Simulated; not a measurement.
CoI2(py)2 (C10H10CoI2N2). Total charge 0; quartet. Geometry r2SCAN-D4/def2-SVP; atoms count from 1.

```xyz
25

Co    1.6873   -0.6903   -0.4019
I     2.7034   -2.3977    1.2025
I     2.8572    0.1257   -2.5202
N     1.2293    0.9230    0.7467
C     0.6040    0.7232    1.9232
C     0.2755    1.7717    2.7780
C     0.6111    3.0764    2.4051
C     1.2645    3.2800    1.1878
C     1.5564    2.1784    0.3855
H     0.3862   -0.3193    2.1805
H    -0.2295    1.5610    3.7239
H     0.3707    3.9211    3.0571
H     1.5537    4.2806    0.8562
H     2.0706    2.2781   -0.5774
N    -0.1275   -1.3740   -1.0106
C    -0.8453   -0.6269   -1.8719
C    -2.0873   -1.0329   -2.3518
C    -2.6053   -2.2606   -1.9296
C    -1.8563   -3.0359   -1.0417
C    -0.6223   -2.5586   -0.6037
H    -0.3837    0.3139   -2.1919
H    -2.6314   -0.3947   -3.0526
H    -3.5762   -2.6098   -2.2924
H    -2.2149   -4.0065   -0.6898
H     0.0099   -3.1261    0.0889
```

In the def2 sets I takes a core potential; there is no spin–orbit coupling. Single mean-field runs in def2-TZVP are fitted with def2-universal-jkfit.

(1) Estimate the Mulliken populations from the PBE0/def2-TZVP orbitals of the program.

(2) Where does the spin sit?

(3) And the Mayer bond orders between heavy atoms (over 0.3)?

Results:

(1) 
```tsv
atom	charge (e)	spin (α − β)	d electrons
Co1	0.27	2.72	7.46
I2	-0.45	0.10	–
I3	-0.45	0.10	–
N4	-0.06	0.02	–
C5	-0.03	0.00	–
C6	-0.09	0.00	–
C7	-0.12	0.00	–
C8	-0.10	0.00	–
C9	-0.05	0.00	–
H10	0.16	0.00	–
H11	0.15	0.00	–
H12	0.14	0.00	–
H13	0.15	0.00	–
H14	0.17	0.00	–
N15	-0.06	0.02	–
C16	-0.03	0.00	–
C17	-0.09	0.00	–
C18	-0.12	0.00	–
C19	-0.10	0.00	–
C20	-0.06	0.00	–
H21	0.16	0.00	–
H22	0.15	0.00	–
H23	0.15	0.00	–
H24	0.15	0.00	–
H25	0.17	0.00	–
```
Mulliken values depend strongly on the basis.

(2) Summed by element: Co 2.72, I 0.21, N 0.05, C 0.01, H 0.01, of 3 unpaired in all. Largest on single atoms: Co1 2.72, I2 0.10, I3 0.10.

(3) Co1–I2 0.90 (2.55 Å); Co1–I3 0.90 (2.55 Å); Co1–N4 0.50 (2.03 Å); Co1–N15 0.50 (2.03 Å); N4–C5 1.37 (1.35 Å); N4–C9 1.40 (1.35 Å); C5–C6 1.45 (1.39 Å); C6–C7 1.43 (1.40 Å); C7–C8 1.44 (1.40 Å); C8–C9 1.44 (1.39 Å); N15–C16 1.37 (1.35 Å); N15–C20 1.40 (1.35 Å); C16–C17 1.45 (1.39 Å); C17–C18 1.43 (1.40 Å); C18–C19 1.44 (1.40 Å); C19–C20 1.44 (1.39 Å).
